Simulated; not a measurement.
Results of a calculation; reference values are marked as such.
Cs IX, 47 electrons, occupied as [Kr] 4d10 5s1 (the NIST ground configuration).

Code: a radial shooting solver on a logarithmic mesh with Libxc functionals. Model: scalar-relativistic Kohn-Sham, PBE, spin-polarised, spherical densities, point nucleus; open shells are filled with parallel spins first (spin-orbit coupling, left out, can overturn this in heavy ions).

Energy parts (eV):
| part | energy |
|---|---|
| total | -211468.05 |
| kinetic | 222834.71 |
| electron-nucleus | -506597.60 |
| Hartree | 77428.56 |
| exchange-correlation | -5133.73 |

Orbitals (lengths in bohr, moments of r in powers of bohr):
orbital  occ.  eigenvalue (eV)      <r^2>
1s up       1        -35912.01  0.0009250
1s down     1        -35911.92  0.0009250
2s up       1        -5725.794    0.01483
2s down     1        -5725.737    0.01483
2p up       3        -5147.650    0.01177
2p down     3        -5147.591    0.01177
3s up       1        -1276.600     0.1021
3s down     1        -1276.512     0.1021
3p up       3        -1090.536     0.1022
3p down     3        -1090.445     0.1022
3d up       5        -817.5515    0.08827
3d down     5        -817.4688    0.08826
4s up       1        -327.1931     0.5400
4s down     1        -326.9633     0.5392
4p up       3        -267.4176     0.6127
4p down     3        -267.1419     0.6111
4d up       5        -180.0208     0.7741
4d down     5        -179.5997     0.7690
5s up       1        -119.8218      2.549
5s down     0        -118.2496      2.537
5p up       0        -102.0613      3.065
5p down     0        -100.4266      3.043
6s up       0         -62.9549      8.133

The highest occupied level is 5s up at -119.82 eV. Summed over all electrons, <r^2> = 16.82 bohr^2, which gives a Langevin (diamagnetic) susceptibility term of -13.3 x 10^-6 cm^3/mol. For comparison, the ionisation energy in NIST's Atomic Spectra Database is 125.6 eV (semi-empirical). In exact Kohn-Sham theory the highest level is minus the ionisation energy, but local and semilocal functionals leave it too shallow, through self-interaction and a potential that decays too fast; potentials with the right tail come closer. The density falls to 0.001 e/bohr^3 at r = 2.58 bohr.

Cost: the calculation behind this needed 0.22 s (wall time) on one thread of Arm Neoverse V2. The host was shared, so the time is rough.
